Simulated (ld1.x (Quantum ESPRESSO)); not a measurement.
# Pseudopotential generation for Pu (Z = 94): TM, PBE, scalar-relativistic.

- Element: plutonium (Pu)
- Generator: ld1.x (Quantum ESPRESSO) 7.5
- Type: norm-conserving Troullier–Martins (Kleinman–Bylander form)
- Functional: PBE
- Relativity: scalar-relativistic
- Frozen core: [Xe] 4f14 5d10
- Valence charge: 16
- Reference configuration: 5f5 6s2 6p6 6d1 7s2 7p0
- Partial waves: 6s (bound): rc 2.35 bohr; 6p (bound): rc 2.85 bohr; 6d (bound): rc 2.65 bohr; 5f (bound): rc 1.55 bohr
- Local potential: all-electron potential smoothed inside 2.55 bohr (lloc = -1)
- Core correction: a·sin(br)/r model core inside 1.50 bohr

Occupied shells without a wave of their own: 7s. They enter only through the test configuration that unscreens the potential, and ld1.x also counts them in the model core charge.

Poles of the logarithmic derivatives, all-electron (AE) and pseudo (PS). s: poles at -3.8, 2.1 (AE) and -3.8, 2.9 (PS) Ry. p: poles at -1.6, 3.8 (AE) and -1.6, 3.7 (PS) Ry. d: poles at 0.7 (AE) and 0.7 (PS) Ry. f: poles at -0.3, 3.7 (AE) and -0.3, 4.1 (PS) Ry. Test radius 3.08 bohr.

- Cutoffs needed: 110 Ry and 140 Ry (the cutoffs (Ry, on a coarse ladder) from which the occupation-weighted sum of valence levels, in a spherical-Bessel basis at the reference potential, stays within 10 and 1 mRy of its value at 400 Ry)
- Ghost test: no extra level below or beside the all-electron valence levels (s, p, d, f tested) (spherical-Bessel basis up to 400 Ry, 20 bohr box)
- Largest excitation error: +1736 meV (all-electron minus pseudo) for 5f5 6s2 6p6 6d0 7s0 7p0, out of 7 test configurations

The potential misses its own reference levels by up to 0.6 eV. ld1.x takes every shell without a wave as core, so the model core holds the 7s electrons as well and exchange and correlation see them twice. This cancels in the reference configuration, but the file is broken for other ones, and its errors say nothing about a proper core correction.

Run time: the calculation behind this needed 2.9 s on one thread (processor not recorded).
